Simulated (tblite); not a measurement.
Compound: C₆H₅BrN₂.
SMILES with atom numbers: `[N:1]#[C:2][C@@H:3]1[C@@H:4]([Br:5])[CH2:6][C@@H:7]1[C:8]#[N:9]` (hydrogens: H10 on C3; H11 on C4; H12, H13 on C6; H14 on C7)

Computed with GFN2-xTB (tblite), gas phase: L-BFGS steps from a force-field or distance-geometry start until the largest atomic force falls under 0.01 eV/Å.

Step 20: E = -686.4573 eV
```
atom  x, y, z in Å  |  force x, y, z in eV/Å
N1      1.3358   -2.6340    1.0672   -0.040  -0.014   0.003
C2      1.1211   -1.6297    0.5675   -0.021   0.105  -0.034
C3      0.8769   -0.3483   -0.0410   -0.035   0.007  -0.024
C4      0.2908    0.7636    0.8516    0.055   0.013   0.029
Br5     1.5634    2.0726    1.5437   -0.027  -0.007  -0.010
C6     -0.6125    1.2069   -0.3006    0.011  -0.037   0.009
C7     -0.3746   -0.1744   -0.9546    0.020  -0.016  -0.003
C8     -1.4327   -1.0937   -0.6210    0.057   0.023  -0.039
N9     -2.2869   -1.7897   -0.3214   -0.020  -0.033  -0.015
H10     1.7869   -0.0206   -0.5550   -0.042  -0.009   0.011
H11    -0.2618    0.3667    1.7027    0.023   0.013   0.035
H12    -1.6442    1.4496   -0.0507    0.040   0.009   0.033
H13    -0.1746    2.0185   -0.8803   -0.022  -0.033  -0.015
H14    -0.1883   -0.1879   -2.0301    0.001  -0.021   0.019
```

Step 21: E = -686.4581 eV
```
atom  x, y, z in Å  |  force x, y, z in eV/Å
N1      1.3258   -2.6351    1.0673   -0.042   0.000   0.007
C2      1.1163   -1.6286    0.5695   -0.003   0.071  -0.050
C3      0.8777   -0.3481   -0.0420   -0.031   0.016  -0.003
C4      0.2913    0.7627    0.8514    0.075   0.048   0.040
Br5     1.5659    2.0751    1.5385   -0.041  -0.021  -0.011
C6     -0.6136    1.2055   -0.2994    0.011  -0.023   0.014
C7     -0.3726   -0.1731   -0.9559    0.025  -0.026  -0.004
C8     -1.4283   -1.0941   -0.6239    0.035   0.011  -0.026
N9     -2.2812   -1.7898   -0.3205   -0.035  -0.048  -0.017
H10     1.7880   -0.0213   -0.5562   -0.042  -0.016   0.025
H11    -0.2602    0.3674    1.7047    0.040   0.016   0.018
H12    -1.6445    1.4454   -0.0457    0.016   0.008   0.027
H13    -0.1807    2.0186   -0.8799   -0.009  -0.019  -0.012
H14    -0.1845   -0.1850   -2.0302    0.002  -0.016  -0.008
```

Task: Estimate the geometry and energy of step 22. (The exact step hangs on the optimiser's Hessian estimate; all steps are aligned on step 21, rigid shifts and turns removed.)

Result: E = -686.4589 eV, largest force 0.094 eV/Å
```
atom  x, y, z in Å  |  force x, y, z in eV/Å
N1      1.3139   -2.6357    1.0675   -0.043   0.025   0.003
C2      1.1113   -1.6270    0.5708    0.011   0.006  -0.046
C3      0.8779   -0.3476   -0.0429   -0.011   0.025   0.021
C4      0.2930    0.7626    0.8516    0.061   0.063   0.034
Br5     1.5680    2.0773    1.5326   -0.038  -0.020  -0.006
C6     -0.6147    1.2037   -0.2977    0.010  -0.001   0.017
C7     -0.3701   -0.1720   -0.9575    0.015  -0.026  -0.003
C8     -1.4233   -1.0947   -0.6275   -0.006  -0.017  -0.005
N9     -2.2749   -1.7902   -0.3197   -0.034  -0.050  -0.026
H10     1.7886   -0.0227   -0.5564   -0.023  -0.012   0.024
H11    -0.2572    0.3687    1.7070    0.053   0.018   0.004
H12    -1.6448    1.4405   -0.0400   -0.004   0.004   0.022
H13    -0.1878    2.0186   -0.8792    0.005  -0.005  -0.009
H14    -0.1804   -0.1820   -2.0308    0.004  -0.010  -0.032
```

The energy changes by -0.0008 eV. The first-order estimate −F·Δx gives -0.0011 eV and the mean of the old and new forces, exact on a quadratic surface, -0.0008 eV. The step makes an angle of 75° with the force vector and moves no atom by more than 0.012 Å.

The cost below is that of the whole relaxation. Hardware: one thread, Arm Neoverse V1 (aarch64), shared host. Cost: 0.49 s wall.
